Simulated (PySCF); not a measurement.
What settings do to a single point of Er(NC)3

The sound run of Er(NC)3 (singlet in the valence; each metal's 4f electrons, 11 of them, lie in its core potential, out of spins and levels) uses PySCF 2.14.0, RKS BP86, Er lcecp-1-SVP with ECP57, N def2-SVP, C def2-SVP; non-relativistic Hamiltonian with scalar-relativistic core potentials where named; density fitting; no spin-orbit coupling, grid (50, 194), threshold 1e-8 Eh and 55 cycles, at the relaxed geometry:

```xyz
7

Er    0.0000    0.0000    0.0000
N     2.1797    0.0000    0.0000
C     3.3804    0.0000    0.0000
N    -1.0899    1.8877    0.0000
C    -1.6902    2.9275    0.0000
N    -1.0899   -1.8877    0.0000
C    -1.6902   -2.9275    0.0000
```

There Er1 has a Mulliken charge of 1.19 e and the dipole about the centre of mass is 0.00 D. Each run below changes one thing and starts from free metal ions and neutral atoms unless it says otherwise; with 55 cycles, smearing, a level shift and second-order steps follow where DIIS fails, and their cycles count. Energy shifts count from the sound run. On f atoms grids over 110 angular points are at least (60, 302).

```
                                               change        outcome  cycles  energy shift (eV)  largest force component (eV/Å)  charge on Er1 (e)  dipole about the centre of mass (D)
                               all coordinates × 0.94      converged       8               1.39                            8.97               1.05                                 0.00
                                       grid (40, 110)      converged      10            -0.0355                            0.12               1.19                                 0.01
start from the bare core Hamiltonian, limit 83 cycles      converged      16             0.0000                            0.01               1.19                                 0.00
               C3 put 0.5 Å from Er1, limit 57 cycles  not converged      25                  –                               –                  –                                    –
```

Question: How does the run with this change end: threshold 0.0001?

Answer: outcome converged, cycles 6, energy shift (eV) 0.0000, largest force component (eV/Å) 0.01, charge on Er1 (e) 1.19, dipole about the centre of mass (D) 0.00.

Forces carry noise of the integration grid, about 0.01 to 0.03 eV/Å.

No frequency check is given that shows the relaxed geometry to be a minimum. An lcecp potential fixes the number of 4f electrons, so in runs with it no electron can move into or out of that shell.

Timing: 7 timed runs behind this (inputs of 7 atoms; 1 unconverged or failed) lasted 5 to 25 s of wall time each (median 8.2 s), on 2 threads of Arm Neoverse V1. The hosts were shared with other jobs.
